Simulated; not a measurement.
Species: V. Configuration: [Ne] 3s2 3p5 3d3 4s2 4p1 (not the ground configuration).

Calculated with a radial shooting solver on a logarithmic mesh with Libxc functionals: Dirac Kohn-Sham, PBE, spin-unpolarised, spherical densities, finite nucleus; open shells fill j = l - 1/2 first; Fermi nuclear charge, rms radius 3.6002 fm.

Energy parts (eV):
part                      energy
total                 -25778.759
kinetic                26056.994
electron-nucleus      -61240.228
Hartree                10621.503
exchange-correlation   -1217.029

Orbitals (lengths in bohr, moments of r in powers of bohr; <r^-3> diverges for s and p1/2; r(max) is where P^2 peaks):
1s1/2: occ. 2; eigenvalue (eV) -5375.193; <r^4> 0.00009066; <r^2> 0.005936; r(max) 0.04349; small-component weight 6.80e-03
2s1/2: occ. 2; eigenvalue (eV) -612.3006; <r^4> 0.02210; <r^2> 0.1121; r(max) 0.2555; small-component weight 1.20e-03
2p1/2: occ. 2; eigenvalue (eV) -517.7698; <r^4> 0.01713; <r^2> 0.09124; r(max) 0.2064; small-component weight 1.18e-03
2p3/2: occ. 4; eigenvalue (eV) -510.6563; <r^4> 0.01773; <r^2> 0.09297; <r^-3> 305.3; r(max) 0.2087; small-component weight 1.17e-03
3s1/2: occ. 2; eigenvalue (eV) -77.9427; <r^4> 1.641; <r^2> 1.011; r(max) 0.8153; small-component weight 2.58e-04
3p1/2: occ. 2; eigenvalue (eV) -52.0568; <r^4> 2.292; <r^2> 1.152; r(max) 0.8335; small-component weight 2.26e-04
3p3/2: occ. 3; eigenvalue (eV) -51.1899; <r^4> 2.365; <r^2> 1.170; <r^-3> 37.45; r(max) 0.8398; small-component weight 2.24e-04
3d3/2: occ. 3; eigenvalue (eV) -11.4849; <r^4> 9.662; <r^2> 1.977; <r^-3> 3.109; r(max) 0.8543; small-component weight 1.42e-04
3d5/2: occ. 0; eigenvalue (eV) -11.4042; <r^4> 9.782; <r^2> 1.989; <r^-3> 3.071; r(max) 0.8563; small-component weight 1.41e-04
4s1/2: occ. 2; eigenvalue (eV) -6.6337; <r^4> 180.3; <r^2> 10.49; r(max) 2.550; small-component weight 3.20e-05
4p1/2: occ. 1; eigenvalue (eV) -2.6318; <r^4> 604.6; <r^2> 18.34; r(max) 3.161; small-component weight 1.90e-05
4p3/2: occ. 0; eigenvalue (eV) -2.5821; <r^4> 625.3; <r^2> 18.65; <r^-3> 2.153; r(max) 3.186; small-component weight 1.87e-05

The highest occupied level is 4p1/2 at -2.632 eV. The configuration is held as typed, so some empty levels lie below it. Summed over all electrons, <r^2> = 53.88 bohr^2, which gives a Langevin (diamagnetic) susceptibility term of -42.7 x 10^-6 cm^3/mol. The electron density at the nucleus is 9897 e/bohr^3. The density falls to 0.001 e/bohr^3 at r = 4.93 bohr.

Run time: the run behind this needed 0.18 s of wall time on one thread (processor not recorded).
